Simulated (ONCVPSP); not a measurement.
## Mo: ONCV pseudisation with revPBE, scalar-relativistic reference atom.

```
Element                 : Mo
Generator               : ONCVPSP 4.0.1
Type                    : optimised norm-conserving Vanderbilt (ONCV)
Functional              : revPBE
Relativity              : scalar-relativistic
Frozen core             : [Ar] 3d10
Valence charge          : 14
Reference configuration : 4s2 4p6 4d5 (charge +1)
Partial waves           : 4s: rc 1.35 bohr, ncon 3, nbas 7, qcut 9.8 1/bohr, 2 projectors, debl 2.7 Ha; 4p: rc 1.25 bohr, ncon 3, nbas 6, qcut 5.5 1/bohr, 2 projectors, debl 0.5 Ha; 4d: rc 1.55 bohr, ncon 3, nbas 7, qcut 7 1/bohr, 1 projector
Local potential         : polynomial inside 1.10 bohr (lpopt 5, dvloc0 3 Ha)
Core correction         : Teter function, fcfact 4.25, rcfact 1.25
```

All-electron outer shells of the reference configuration (revPBE, scalar-relativistic, ld1.x):

```
shell  level (eV)  outermost node (bohr)  outermost maximum (bohr)
   4s      -71.02                   0.51                      0.99
   4p      -45.21                   0.52                      1.08
   4d      -10.33                   0.53                      1.38
```

Q: Does this generation succeed?

A: No. ONCVPSP 4.0.1 stopped with "ERROR pspot: first pseudo wave function has node, program will stop": the optimised pseudo-wave of the first projector has a node, so the radial equation cannot be inverted for a potential. It happened in the s channel.

The ONCVPSP run behind this lasted 0.2 s of wall time on one thread (processor not recorded).
